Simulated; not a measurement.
Species: the ytterbium ion Yb48+. Configuration: [Ne] 3p6 3d6 (not the ground configuration). Calculated with a radial shooting solver on a logarithmic mesh with Libxc functionals: scalar-relativistic Kohn-Sham, LDA (Slater exchange, Perdew-Wang correlation), spin-polarised, spherical densities, point nucleus; open shells are filled with parallel spins first (spin-orbit coupling, left out, can overturn this in heavy ions).

Normalised radial functions P(r) = r R(r), r in bohr:

r	3p up	3d down
0.001373	0.0138	0.0001
0.001703	0.0198	0.0001
0.002131	0.0289	0.0002
0.002645	0.0415	0.0004
0.003283	0.0595	0.0008
0.004074	0.0852	0.0014
0.005056	0.1215	0.0026
0.006275	0.1723	0.0046
0.007788	0.2422	0.0083
0.009666	0.3367	0.0147
0.012	0.4613	0.0260
0.01501	0.6264	0.0465
0.01863	0.8195	0.0802
0.02312	1.0366	0.1361
0.02869	1.2532	0.2260
0.03561	1.4248	0.3656
0.0442	1.4835	0.5720
0.05485	1.3457	0.8595
0.06808	0.9354	1.2290
0.08449	0.2274	1.6541
0.1057	-0.7374	2.0824
0.1312	-1.6743	2.3731
0.1628	-2.3207	2.4246
0.2021	-2.4393	2.1685
0.2508	-2.0125	1.6476
0.3113	-1.2871	1.0233
0.3863	-0.6151	0.4948
0.4794	-0.2077	0.1752
0.595	-0.0460	0.0421

3p up: eigenvalue -4529.9 eV, 1 radial node at r = 0.0894 bohr, <r> = 0.203 bohr, 90 % of the charge inside 0.302 bohr. 3d down: eigenvalue -4111.4 eV, 0 radial nodes, <r> = 0.182 bohr, 90 % of the charge inside 0.278 bohr.

Cost: the calculation behind this took 0.19 s of wall time on one thread (processor not recorded).
